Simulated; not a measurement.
Reactions of CH6O2Si, SMILES `C[SiH](O)O`.

Calculated with an electronic-structure code (gas phase, PBE0-D4/def2-TZVP geometries, no zero-point term in ΔE). CCSD(T)/CBS is the MP2 limit (def2-TZVPP, def2-QZVPP) plus CCSD(T) − MP2 in def2-TZVPP, frozen cores. This one scheme is used for every species. DFT in def2-TZVPP. For Ge, Se outer-core shells are correlated without core-valence functions, which leaves a few kJ/mol of doubt a bond. Scalar relativity is left out up to krypton. One conformer a species, not always the lowest.

```tsv
reaction	PBE-D4 (kcal/mol)	HF/CBS(def2) (kcal/mol)	PBE0-D4 (kcal/mol)	CCSD(T)/CBS(def2) (kcal/mol)
`C[SiH](O)O` + `N[SiH](O)Cl` → `O[SiH](O)N[SiH](O)Cl` + CH₄	-19.1	-20.2	-19.8	-20.4
`C[SiH](O)O` + NH₃ → `C[SiH](N)O` + H₂O	11.4	13.6	11.3	11.5
`C[SiH](O)O` + `CC1=C(O)N1` → `C[Si](C)(O)O` + `OC1=CN1`	-4.0	-3.0	-4.2	-5.0
`C[SiH](O)O` + H₂ → `O[SiH2]O` + CH₄	-3.3	-9.3	-3.8	-3.9
`C[SiH](O)O` + `BS[SiH3]` → `BS[SiH2]C` + `O[SiH2]O`	1.2	1.1	1.2	1.0
`C[SiH](O)O` + `[OH][GeH2][GeH2][OH]` → `C[SiH](O)[GeH2][OH]` + `[OH][GeH2][OH]`	21.1	23.3	21.8	22.2
`C[SiH](O)O` + `[SiH3][SeH]` → `C[Se][SiH3]` + `O[SiH2]O`	13.5	13.5	14.1	13.7
`C[SiH](O)O` + `O[SiH2]S` → `O[SiH2]S[SiH](O)O` + CH₄	-19.5	-15.1	-19.4	-18.5
`C[SiH](O)O` + `O[Si](F)(F)F` → `O[SiH](O)O[Si](F)(F)F` + CH₄	-29.8	-38.1	-31.3	-33.1
```

Largest T1 diagnostic: 0.014, for `BS[SiH3]`.

Wall-clock times of runs on species here: PBE0-D4/def2-TZVP vibrational analysis (20 runs), 0.15 s to 4 min each. They ran on 2 to 4 threads of various AMD EPYC, Arm Neoverse and Intel Xeon processors (where recorded), plus one NVIDIA H100 GPU for one of the runs. Some shared hosts and GPUs; development build.
